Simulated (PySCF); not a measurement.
# SrAt⁺: from constants to spectrum

RHF-CCSD(T) constants of SrAt⁺, ¹Σ⁺ (singlet), closed shell (PySCF, scalar-relativistic core potentials, basis sets Sr def2-SVP with ECP28, At def2-SVP with ECP60; masses 87.9056 and 209.9871 u):

- ωe: 183.1 cm⁻¹
- ωexe: 0.271 cm⁻¹
- Be: 0.030425 cm⁻¹
- αe: 6.57e-05 cm⁻¹
- D (centrifugal): 3.36e-09 cm⁻¹

Task: Give the band origin of the fundamental and the first lines of its P and R branches.

Result: ν0 = ωe − 2ωexe = 182.6 cm⁻¹, B0 = 0.030392, B1 = 0.030326 cm⁻¹.

| J″ | P(J″) − ν0 | R(J″) − ν0 |
| --- | --- | --- |
| 0 |  | 0.061 |
| 1 | -0.061 | 0.121 |
| 2 | -0.122 | 0.182 |
| 3 | -0.183 | 0.242 |
| 4 | -0.244 | 0.302 |
| 5 | -0.305 | 0.362 |
| 6 | -0.367 | 0.422 |

Task: Near which J would the R branch turn back, without centrifugal distortion?

Result: At J ≈ (B0 + B1)/(2(B0 − B1)) − 1 ≈ 460.

Correlated steps freeze 4 core orbitals. These are scalar-relativistic numbers at best; spin–orbit coupling would shift them, the dissociation energy most.
